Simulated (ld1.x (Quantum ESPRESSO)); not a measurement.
**osmium (Os) TM: all-electron and pseudo phase curves**

* Element: osmium
* Generator: ld1.x (Quantum ESPRESSO) 7.5
* Type: norm-conserving Troullier–Martins (Kleinman–Bylander form)
* Functional: PBE
* Relativity: scalar-relativistic
* Frozen core: [Kr] 4d10 4f14
* Valence charge: 16
* Reference configuration: 5s2 5p6 5d6 6s1 6p1
* Partial waves: 5s (bound): rc 1.65 bohr; 5p (bound): rc 1.65 bohr; 5d (bound): rc 1.85 bohr
* Local potential: the d channel
* Core correction: Bessel-smoothed model core inside 1.20 bohr

Occupied shells without a wave of their own: 6p, 6s. They enter only through the test configuration that unscreens the potential, and ld1.x also counts them in the model core charge.

The phase is arctan(r·u′/u) with u = r·R(r), unwrapped; energies in Ry, scanned from -9 to 5 Ry. A pole is an energy at which the radial function vanishes at the test radius. The pseudo phase is shifted by a multiple of π to meet the all-electron one at the reference energy, and phase errors are pseudo minus all-electron; the curves can meet again beyond the range given. Levels narrower than the energy grid can be missing from the lists of poles.

```
channel  radius (bohr)  reference energy (Ry)  poles, all-electron  poles, pseudo  unbroken range about the reference energy with phases within 0.05 rad  phase error 1 Ry above the reference energy (rad)
      s           1.99                  -6.86                -6.66          -6.66                                                             below -1.0                                             +0.001
      p           1.99                  -3.87                -3.35          -3.34                                                              below 0.6                                             +0.003
      d           1.99                  -0.58                 1.09           1.08                                                        the whole range                                             -0.001
```

The potential misses its own reference levels by up to 0.5 eV. ld1.x takes every shell without a wave as core, so the model core holds the 6p, 6s electrons as well and exchange and correlation see them twice. This cancels in the reference configuration, but the file is broken for other ones, and its errors say nothing about a proper core correction.

Phases in the s channel:

```csv
E (Ry),all-electron,pseudo
-9.00,1.354,1.354
-8.52,1.335,1.336
-8.04,1.303,1.304
-7.56,1.223,1.225
-7.08,0.269,0.274
-6.60,-1.600,-1.600
-6.12,-1.703,-1.702
-5.64,-1.744,-1.742
-5.16,-1.771,-1.769
-4.68,-1.794,-1.791
-4.20,-1.817,-1.813
-3.72,-1.841,-1.836
-3.24,-1.869,-1.862
-2.76,-1.902,-1.893
-2.28,-1.944,-1.931
-1.80,-2.000,-1.979
-1.32,-2.078,-2.045
-0.84,-2.193,-2.137
-0.36,-2.377,-2.278
0.12,-2.691,-2.505
0.60,-3.182,-2.876
1.08,-3.701,-3.377
1.56,-4.053,-3.821
2.04,-4.261,-4.108
2.52,-4.388,-4.282
3.00,-4.472,-4.393
3.48,-4.532,-4.470
3.96,-4.577,-4.525
4.44,-4.612,-4.568
4.92,-4.640,-4.601
```

The calculation behind this took 1.9 s on one thread (processor not recorded).
